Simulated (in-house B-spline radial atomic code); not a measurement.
Inner levels of copernicium as electrons are removed. A shift is the extra binding of the orbital against the neutral atom ([Rn] 5f14 6d10 7s2). Computed with a radial B-spline atomic code at the basis-set limit: non-relativistic Hartree-Fock, average of the configuration, point nuclei.

For ions that NIST doesn't list, the configuration is carried over from the isoelectronic series.

This level leaves out relativity, spin-orbit splitting included, which matters for heavy ions.

```json
{"ion": "Cn66+", "configuration": "[Kr] 4d10", "shift of 2p (eV)": "3777.1", "shift of 1s (eV)": "3778.51", "shift of 4s (eV)": "3195.93", "radius of 2p (bohr)": "0.04715", "radius of 1s (bohr)": "0.013483", "radius of 4s (bohr)": "0.26299", "Σ<r²> (bohr²)": "1.6156", "change of density at nucleus (bohr⁻³)": "-287.7"}
{"ion": "Cn67+", "configuration": "[Kr] 4d9", "shift of 2p (eV)": "3904.78", "shift of 1s (eV)": "3909.54", "shift of 4s (eV)": "3284.14", "radius of 2p (bohr)": "0.047143", "radius of 1s (bohr)": "0.013483", "radius of 4s (bohr)": "0.26219", "Σ<r²> (bohr²)": "1.537", "change of density at nucleus (bohr⁻³)": "-146.39"}
{"ion": "Cn68+", "configuration": "[Kr] 4d8", "shift of 2p (eV)": "4033.52", "shift of 1s (eV)": "4041.72", "shift of 4s (eV)": "3372.85", "radius of 2p (bohr)": "0.047135", "radius of 1s (bohr)": "0.013483", "radius of 4s (bohr)": "0.2614", "Σ<r²> (bohr²)": "1.4596", "change of density at nucleus (bohr⁻³)": "-3.28"}
{"ion": "Cn69+", "configuration": "[Kr] 4d7", "shift of 2p (eV)": "4163.32", "shift of 1s (eV)": "4175.05", "shift of 4s (eV)": "3462.06", "radius of 2p (bohr)": "0.047128", "radius of 1s (bohr)": "0.013483", "radius of 4s (bohr)": "0.26061", "Σ<r²> (bohr²)": "1.3834", "change of density at nucleus (bohr⁻³)": "141.63"}
{"ion": "Cn70+", "configuration": "[Kr] 4d6", "shift of 2p (eV)": "4294.18", "shift of 1s (eV)": "4309.52", "shift of 4s (eV)": "3551.76", "radius of 2p (bohr)": "0.04712", "radius of 1s (bohr)": "0.013483", "radius of 4s (bohr)": "0.25982", "Σ<r²> (bohr²)": "1.3084", "change of density at nucleus (bohr⁻³)": "288.32"}
{"ion": "Cn71+", "configuration": "[Kr] 4d5", "shift of 2p (eV)": "4426.1", "shift of 1s (eV)": "4445.14", "shift of 4s (eV)": "3641.97", "radius of 2p (bohr)": "0.047112", "radius of 1s (bohr)": "0.013483", "radius of 4s (bohr)": "0.25904", "Σ<r²> (bohr²)": "1.2346", "change of density at nucleus (bohr⁻³)": "436.83"}
{"ion": "Cn72+", "configuration": "[Kr] 4d4", "shift of 2p (eV)": "4559.08", "shift of 1s (eV)": "4581.91", "shift of 4s (eV)": "3732.67", "radius of 2p (bohr)": "0.047104", "radius of 1s (bohr)": "0.013483", "radius of 4s (bohr)": "0.25826", "Σ<r²> (bohr²)": "1.1619", "change of density at nucleus (bohr⁻³)": "587.15"}
{"ion": "Cn73+", "configuration": "[Kr] 4d3", "shift of 2p (eV)": "4693.11", "shift of 1s (eV)": "4719.82", "shift of 4s (eV)": "3823.87", "radius of 2p (bohr)": "0.047096", "radius of 1s (bohr)": "0.013483", "radius of 4s (bohr)": "0.25749", "Σ<r²> (bohr²)": "1.0903", "change of density at nucleus (bohr⁻³)": "739.25"}
{"ion": "Cn74+", "configuration": "[Kr] 4d2", "shift of 2p (eV)": "4828.2", "shift of 1s (eV)": "4858.88", "shift of 4s (eV)": "3915.56", "radius of 2p (bohr)": "0.047088", "radius of 1s (bohr)": "0.013483", "radius of 4s (bohr)": "0.25672", "Σ<r²> (bohr²)": "1.0199", "change of density at nucleus (bohr⁻³)": "893.14"}
{"ion": "Cn75+", "configuration": "[Kr] 4d1", "shift of 2p (eV)": "4964.35", "shift of 1s (eV)": "4999.08", "shift of 4s (eV)": "4007.75", "radius of 2p (bohr)": "0.047079", "radius of 1s (bohr)": "0.013483", "radius of 4s (bohr)": "0.25595", "Σ<r²> (bohr²)": "0.95045", "change of density at nucleus (bohr⁻³)": "1048.86"}
{"ion": "Cn76+", "configuration": "[Ar] 3d10 4s2 4p6", "shift of 2p (eV)": "5101.55", "shift of 1s (eV)": "5140.43", "shift of 4s (eV)": "4100.44", "radius of 2p (bohr)": "0.047071", "radius of 1s (bohr)": "0.013483", "radius of 4s (bohr)": "0.25519", "Σ<r²> (bohr²)": "0.8821", "change of density at nucleus (bohr⁻³)": "1206.37"}
```

Time and hardware: 12 timed runs behind this took 0.04 to 0.12 s of wall time each (median 0.04 s), on one thread (processor not recorded).
